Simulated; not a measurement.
System: CH$_{4}$GeN, charge 0, doublet. CH4GeN (SMILES [CH]([GeH3])=[N], doublet).
B3LYP-D3(BJ)/def2-TZVP minimum from the program:
```
Ge
H 1 1.5299
H 1 1.5373 2 111.52
H 1 1.5373 2 111.52 3 -123.12
C 1 2.0075 2 108.31 3 118.44
N 5 1.2287 1 120.62 2 0.00
H 5 1.1028 6 122.20 1 180.00
```
Charge 0, spin multiplicity 2.

Wanted: atomisation energy (electronic, to ground-state atoms), in kcal/mol. Open shells are spin-unrestricted; no spin-orbit coupling. Cores are frozen in correlated methods (noble-gas shells, and filled d and f shells in the p block). No relativity. CBS(X,Y): correlation extrapolated as X^-3, Hartree-Fock from the larger set. A bracket is a step between two methods taken in the basis named. Double hybrids freeze cores in their MP2 part. Where a partner has so few electrons that a lower coupled-cluster level is exact, that level stands in. The UHF reference of CH4GeN ([N]=[CH][GeH3], doublet) is spin-contaminated (<S^2> up to 0.17 over the pure value in the sets run).

CCSD(T)/CBS(cc-pVTZ,cc-pVQZ) + [CCSDT(Q) - CCSD(T)]/cc-pVDZ gives 524.8 kcal/mol.

### Question
What does PBE/def2-TZVPD give here, and how do the other levels compare?

### Answer
PBE gives 538.3 kcal/mol, 13.5 kcal/mol above it. Differences of the others: r2SCAN/def2-TZVPD 4.3; B3LYP/def2-TZVPD 1.6; PBE0/def2-TZVPD 0.4; B2PLYP/def2-TZVPD -5.5; CCSD(T)/CBS(cc-pVTZ,cc-pVQZ) -1.1 kcal/mol.
